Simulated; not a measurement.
Br4+, 31 electrons, occupied as [Ar] 3d10 4s2 4p1.

Calculated with a radial shooting solver on a logarithmic mesh with Libxc functionals: scalar-relativistic Kohn-Sham, LDA (Slater exchange, Perdew-Wang correlation), spin-polarised, spherical densities, point nucleus; open shells are filled with parallel spins first.

Energy parts (eV):
| part | energy |
|---|---|
| total | -70718.483 |
| kinetic | 72229.214 |
| electron-nucleus | -168952.702 |
| Hartree | 28376.697 |
| exchange-correlation | -2371.692 |

Orbitals (lengths in bohr, moments of r in powers of bohr; r(90%) holds 90 % of the orbital's charge):
orbital  occ.  eigenvalue (eV)      <r>  r(90%)
1s up       1        -13351.65  0.04280  0.0765
1s down     1        -13351.55  0.04280  0.0765
2s up       1        -1785.299   0.1898   0.293
2s down     1        -1785.233   0.1898   0.293
2p up       3        -1582.749   0.1655   0.270
2p down     3        -1582.654   0.1655   0.270
3s up       1        -291.3312   0.5520   0.822
3s down     1        -291.1940   0.5518   0.822
3p up       3        -227.3201   0.5639   0.862
3p down     3        -227.1627   0.5636   0.861
3d up       5        -120.9636   0.5862   0.965
3d down     5        -120.7588   0.5849   0.962
4s up       1         -68.2714    1.503    2.18
4s down     1         -67.0196    1.502    2.18
4p up       1         -53.2309    1.683    2.46
4p down     0         -51.9685    1.687    2.47

The highest occupied level is 4p up at -53.231 eV. For comparison, the ionisation energy in NIST's Atomic Spectra Database is 59.60 eV (measured). In exact Kohn-Sham theory the highest level is minus the ionisation energy, but local and semilocal functionals leave it too shallow, through self-interaction and a potential that decays too fast; potentials with the right tail come closer. Summed over all electrons, <r^2> = 15.76 bohr^2, which gives a Langevin (diamagnetic) susceptibility term of -12.5 x 10^-6 cm^3/mol. Spin moment in Bohr magnetons: 1.

Timing: the calculation behind this took 0.16 s of wall time on one thread (processor not recorded).
